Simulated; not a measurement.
Results of a calculation; reference values are marked as such.
The livermorium anion Lv- inside a hard spherical wall (all orbitals vanish at R), configuration held at [Rn] 5f14 6d10 7s2 7p5 and not refilled when levels cross. Level of theory: scalar-relativistic Kohn-Sham, r2SCAN, spin-polarised, spherical densities, finite nucleus; open shells are filled with parallel spins first (spin-orbit coupling, left out, can overturn this in heavy ions); meta-GGA in the generalised Kohn-Sham scheme; Fermi nuclear charge, rms radius 6.12 fm (estimated from 0.836 A^(1/3) + 0.57 fm) (a radial shooting solver on a logarithmic mesh with Libxc functionals). Eigenvalues in eV for spin up, with the zero of energy where the potential of the charges vanishes at infinity; a dash marks a level that is unbound or too diffuse for the functional's potential to be trusted. A positive occupied level is held by the wall or, in an anion where self-interaction has pushed it up, behind a barrier. The pressure on the wall is -dE/dV.

R (bohr)  E (hartree)  kinetic (hartree)    e(6p)    e(6d)    e(7s)   e(7p)  e(7d, empty)  e(6f, empty)  pressure (GPa)
7         -51652.0750          70734.256  -88.179  -18.972  -14.351   1.482        10.120        14.544            2.21
6         -51651.9957          70734.616  -86.633  -17.475  -13.031   2.835        13.165        17.718            8.31
4         -51650.9420          70739.169  -77.682   -9.156   -5.641  12.982        32.807        31.940             226
3.5       -51649.7712          70744.246  -71.818   -3.862   -0.348  21.194        47.069        40.261             661
3         -51646.9632          70756.214  -61.621    5.503   10.158  37.595        73.354        54.418            2270
2.5       -51639.2901          70787.303  -42.800   24.190   34.379  74.684        126.90        81.814            9440

Timing: 6 timed runs behind this took 0.3 to 0.35 s of wall time each (median 0.33 s), on one thread (processor not recorded).
